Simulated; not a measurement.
Compare A (`[CH3][AlH][NH][SiH2]Cl`) with its isomer B (`[NH2][AlH][CH2][SiH2]Cl`).

Gas-phase electronic energies from the program, PBE0-D4/def2-TZVP geometries. CCSD(T)/CBS adds triple-zeta CCSD(T) − MP2 to the extrapolated MP2 energy (def2 sets, frozen cores). Functionals use def2-TZVPP. B3LYP here is the variant with VWN-RPA as its local correlation; programs differ in this. Each species was taken in one conformer, which may not be the lowest.

A:

```xyz
12

C     2.5227    0.0433    0.1324
Al    0.6633   -0.0266    0.6995
N    -0.6356   -0.1242   -0.5352
Si   -2.3254   -0.1324   -0.3005
Cl   -3.1886    1.7050   -0.7007
H     3.0013    0.9630    0.4851
H     2.6419    0.0025   -0.9531
H     3.0937   -0.7858    0.5627
H     0.1812   -0.0199    2.2067
H    -0.3464   -0.1059   -1.5054
H    -3.0068   -1.0819   -1.2115
H    -2.6013   -0.4370    1.1201
```

B:

Z-matrix (Å, degrees):
```
C
Al 1 1.959
Si 1 1.843 2 116.7
H 1 1.098 2 108.4 3 122.3
H 1 1.098 2 108.6 3 -122.3
N 2 1.762 1 119.5 3 38.0
H 2 1.584 1 121.9 3 -141.8
Cl 3 2.073 1 109.7 2 -62.2
H 3 1.485 1 114.0 2 179.8
H 3 1.485 1 111.7 2 56.0
H 6 1.008 2 124.3 1 -0.3
H 6 1.007 2 125.0 1 179.8
```

Question: Which is lower in electronic energy at CCSD(T)/CBS, and by how much? (Estimate.)

Answer: The calculation gave: A, by 11.6 kcal/mol.

Question: Give E(B) − E(A) in kcal/mol with CCSD(T)/def2-TZVPP, PBE-D4, r2SCAN-D4, MP2/def2-TZVPP, B3LYP-D4, CCSD/def2-TZVPP, HF/def2-TZVPP. (Estimate.)

Answer: Computed: CCSD(T)/def2-TZVPP 11.9, PBE-D4 10.1, r2SCAN-D4 11.4, MP2/def2-TZVPP 12.0, B3LYP-D4 11.8, CCSD/def2-TZVPP 12.3, HF/def2-TZVPP 14.8. None reverses the order clearly.

Largest T1 diagnostic: 0.010.

In def2-TZVPP, CCSD(T) changes the Hartree–Fock value by −2.9 kcal/mol (the triples alone add −0.4 kcal/mol) and MP2 changes it by −2.8 kcal/mol. The D4 term adds −1.1 kcal/mol with B3LYP and −0.6 kcal/mol with PBE0; it sums over pairs of atoms, weighted by their polarisabilities, and B3LYP, whose exchange is more repulsive, gets the larger term.

Wall times of runs on species here (12 atoms): PBE-D4/def2-TZVPP single point (2 runs), 2.6 to 3.6 s each; PBE0-D4/def2-TZVPP single point (2 runs), 3.1 to 5.5 s each; r2SCAN-D4/def2-TZVPP single point (2 runs), 4.2 to 7.5 s each; B3LYP-D4/def2-TZVPP single point (2 runs), 5.5 to 8 s each; CCSD(T)/def2-TZVPP single point (2 runs), 2 to 4.2 min each; PBE0-D4/def2-TZVP relaxation (2 runs), 61 s to 5.7 min each. They ran on 4 threads of Arm Neoverse V1 or Intel Xeon Platinum 8488C. The hosts were shared, so the times are rough. The program was a development build.
